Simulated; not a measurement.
Reactions of `[CH3][GeH]([F])[SiH3]`.

Isolated molecules relaxed with PBE0-D4/def2-TZVP; ΔE leaves out vibrations. CCSD(T)/CBS adds triple-zeta CCSD(T) − MP2 to the extrapolated MP2 energy (def2 sets, frozen cores). This one scheme is used for every species. DFT in def2-TZVPP. For Ge outer-core shells are correlated without core-valence functions, which leaves a few kJ/mol of doubt a bond. Scalar relativity is left out up to krypton. Each species was taken in one conformer, which may not be the lowest.

```json
{"reaction": "`[CH3][GeH]([F])[SiH3]` + H₂O → `[CH3][GeH]([OH])[F]` + SiH₄", "CCSD/CBS(def2) (kcal/mol)": "-9.0", "ωB97X-V (kcal/mol)": "-10.2", "r2SCAN-D4 (kcal/mol)": "-9.1", "MP2/CBS(def2) (kcal/mol)": "-9.5", "CCSD(T)/CBS(def2) (kcal/mol)": "-8.7"}
{"reaction": "`[CH3][GeH]([F])[SiH3]` + `O[SiH2][SiH2]F` → `O[SiH2][SiH3]` + `[CH3][GeH]([F])[SiH2]F`", "CCSD/CBS(def2) (kcal/mol)": "0.8", "ωB97X-V (kcal/mol)": "0.6", "r2SCAN-D4 (kcal/mol)": "0.0", "MP2/CBS(def2) (kcal/mol)": "0.8", "CCSD(T)/CBS(def2) (kcal/mol)": "0.7"}
{"reaction": "`[CH3][GeH]([F])[SiH3]` + `FC(F)[SiH2][SiH3]` → `FC([SiH3])[SiH2][SiH3]` + `[CH3][GeH]([F])[F]`", "CCSD/CBS(def2) (kcal/mol)": "-27.4", "ωB97X-V (kcal/mol)": "-25.8", "r2SCAN-D4 (kcal/mol)": "-25.3", "MP2/CBS(def2) (kcal/mol)": "-30.2", "CCSD(T)/CBS(def2) (kcal/mol)": "-27.5"}
{"reaction": "`[CH3][GeH]([F])[SiH3]` + `F[SiH2]C[SiH2]Cl` → `[CH3][GeH]([F])[SiH2]F` + `[SiH3]C[SiH2]Cl`", "CCSD/CBS(def2) (kcal/mol)": "4.7", "ωB97X-V (kcal/mol)": "4.4", "r2SCAN-D4 (kcal/mol)": "4.7", "MP2/CBS(def2) (kcal/mol)": "4.7", "CCSD(T)/CBS(def2) (kcal/mol)": "4.7"}
{"reaction": "`[CH3][GeH]([F])[SiH3]` + `O=CC(F)[SiH2]Cl` → `[CH3][GeH]([F])[CH]=O` + `FC([SiH3])[SiH2]Cl`", "CCSD/CBS(def2) (kcal/mol)": "9.8", "ωB97X-V (kcal/mol)": "10.3", "r2SCAN-D4 (kcal/mol)": "11.1", "MP2/CBS(def2) (kcal/mol)": "9.3", "CCSD(T)/CBS(def2) (kcal/mol)": "9.6"}
{"reaction": "`[CH3][GeH]([F])[SiH3]` + `C1CC1` → `[SiH3]C1CC1` + `[CH3][GeH2][F]`", "CCSD/CBS(def2) (kcal/mol)": "2.5", "ωB97X-V (kcal/mol)": "2.8", "r2SCAN-D4 (kcal/mol)": "3.6", "MP2/CBS(def2) (kcal/mol)": "1.1", "CCSD(T)/CBS(def2) (kcal/mol)": "2.5"}
{"reaction": "`[CH3][GeH]([F])[SiH3]` + `N[SiH](Cl)CCl` → `[NH2][GeH]([F])[SiH3]` + `C[SiH](Cl)CCl`", "CCSD/CBS(def2) (kcal/mol)": "7.3", "ωB97X-V (kcal/mol)": "6.6", "r2SCAN-D4 (kcal/mol)": "7.0", "MP2/CBS(def2) (kcal/mol)": "7.2", "CCSD(T)/CBS(def2) (kcal/mol)": "7.1"}
{"reaction": "`[CH3][GeH]([F])[SiH3]` + `N=C=O` → `[CH3][GeH]([F])[N]=C=O` + SiH₄", "CCSD/CBS(def2) (kcal/mol)": "-12.6", "ωB97X-V (kcal/mol)": "-12.4", "r2SCAN-D4 (kcal/mol)": "-10.5", "MP2/CBS(def2) (kcal/mol)": "-13.6", "CCSD(T)/CBS(def2) (kcal/mol)": "-12.1"}
{"reaction": "`[CH3][GeH]([F])[SiH3]` + `C[O][AlH][SiH2]S` → `[CH3][GeH]([F])[SH]` + `C[O][AlH][SiH2][SiH3]`", "CCSD/CBS(def2) (kcal/mol)": "0.1", "ωB97X-V (kcal/mol)": "-0.5", "r2SCAN-D4 (kcal/mol)": "-1.1", "MP2/CBS(def2) (kcal/mol)": "0.3", "CCSD(T)/CBS(def2) (kcal/mol)": "-0.2"}
{"reaction": "`[CH3][GeH]([F])[SiH3]` + `B[Si](O)(F)Cl` → `B[Si](F)(Cl)O[SiH3]` + `[CH3][GeH2][F]`", "CCSD/CBS(def2) (kcal/mol)": "-22.5", "ωB97X-V (kcal/mol)": "-21.4", "r2SCAN-D4 (kcal/mol)": "-20.0", "MP2/CBS(def2) (kcal/mol)": "-22.9", "CCSD(T)/CBS(def2) (kcal/mol)": "-21.7"}
```

Largest T1 diagnostic: 0.018, for `N=C=O`.

Wall-clock times of runs on species here (3 to 14 atoms): PBE0-D4/def2-TZVPP single point (28 runs), 0.2 to 5.5 s each on 2 to 4 threads, plus one NVIDIA H100 GPU for one of the runs; r2SCAN-D4/def2-TZVPP single point (28 runs), 0.45 to 8 s each on 2 to 4 threads, plus one NVIDIA H100 GPU for one of the runs; wB97X-V/def2-TZVPP single point (28 runs), 0.5 to 14 s each on 2 to 4 threads, plus one NVIDIA H100 GPU for one of the runs; PBE0-D4/def2-TZVP relaxation (28 runs), 0.8 s to 3.4 min each on 2 to 4 threads, plus one NVIDIA H100 GPU for 2 of the runs; PBE0-D4/def2-TZVP vibrational analysis (18 runs), 0.8 s to 3.9 min each on 2 to 4 threads; CCSD(T)/def2-TZVPP single point (28 runs), 0.3 s to 8.6 min each on 2 to 4 threads, plus one NVIDIA H100 GPU for 4 of the runs. They ran on various AMD EPYC, Arm Neoverse and Intel Xeon processors (where recorded). Some hosts and some GPUs were shared, and the program was a development build.
